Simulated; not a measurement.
Isoelectronic series with 13 electrons, all held in the configuration [Ne] 3s2 3p1, which need not be the ground one along the series. Calculated with a radial shooting solver on a logarithmic mesh with Libxc functionals: non-relativistic Kohn-Sham, PBE, spin-polarised, spherical densities, point nucleus; open shells are filled with parallel spins first (spin-orbit coupling, left out, can overturn this in heavy ions). Total energies (hartree) and orbital eigenvalues (eV) (* marks an orbital that is empty in some or all of the ions):

Db92+: E (hartree) -22691.4482; 3d down* -13351.06; 3d up* -13368.03; 3p down* -13643.48; 3p up -13665.15; 3s down -13844.75; 3s up -13866.21; 2p down -32005.03
Sg93+: E (hartree) -23136.9737; 3d down* -13637.01; 3d up* -13654.14; 3p down* -13932.46; 3p up -13954.36; 3s down -14135.86; 3s up -14157.53; 2p down -32668.62
Bh94+: E (hartree) -23586.8325; 3d down* -13925.97; 3d up* -13943.28; 3p down* -14224.47; 3p up -14246.59; 3s down -14429.99; 3s up -14451.88; 2p down -33339.02
Hs95+: E (hartree) -24041.0246; 3d down* -14217.96; 3d up* -14235.44; 3p down* -14519.50; 3p up -14541.85; 3s down -14727.14; 3s up -14749.25; 2p down -34016.22
Mt96+: E (hartree) -24499.5501; 3d down* -14512.98; 3d up* -14530.63; 3p down* -14817.56; 3p up -14840.13; 3s down -15027.31; 3s up -15049.64; 2p down -34700.22
Ds97+: E (hartree) -24962.4090; 3d down* -14811.02; 3d up* -14828.83; 3p down* -15118.64; 3p up -15141.43; 3s down -15330.51; 3s up -15353.06; 2p down -35391.03
Rg98+: E (hartree) -25429.6012; 3d down* -15112.08; 3d up* -15130.07; 3p down* -15422.74; 3p up -15445.75; 3s down -15636.74; 3s up -15659.50; 2p down -36088.64
Cn99+: E (hartree) -25901.1267; 3d down* -15416.17; 3d up* -15434.32; 3p down* -15729.87; 3p up -15753.10; 3s down -15945.98; 3s up -15968.97; 2p down -36793.05
Fl101+: E (hartree) -26857.1779; 3d down* -16033.41; 3d up* -16051.91; 3p down* -16353.19; 3p up -16376.87; 3s down -16573.55; 3s up -16596.97; 2p down -38222.28
Mc102+: E (hartree) -27341.7035; 3d down* -16346.56; 3d up* -16365.23; 3p down* -16669.39; 3p up -16693.29; 3s down -16891.87; 3s up -16915.50; 2p down -38947.10
Lv103+: E (hartree) -27830.5625; 3d down* -16662.75; 3d up* -16681.58; 3p down* -16988.61; 3p up -17012.73; 3s down -17213.21; 3s up -17237.06; 2p down -39678.73
Ts104+: E (hartree) -28323.7548; 3d down* -16981.95; 3d up* -17000.96; 3p down* -17310.85; 3p up -17335.20; 3s down -17537.57; 3s up -17561.65; 2p down -40417.16
Og105+: E (hartree) -28821.2804; 3d down* -17304.18; 3d up* -17323.36; 3p down* -17636.12; 3p up -17660.69; 3s down -17864.96; 3s up -17889.25; 2p down -41162.39

Cost: 13 timed runs behind this took 0.13 to 0.14 s of wall time each (median 0.14 s), on one thread (processor not recorded).
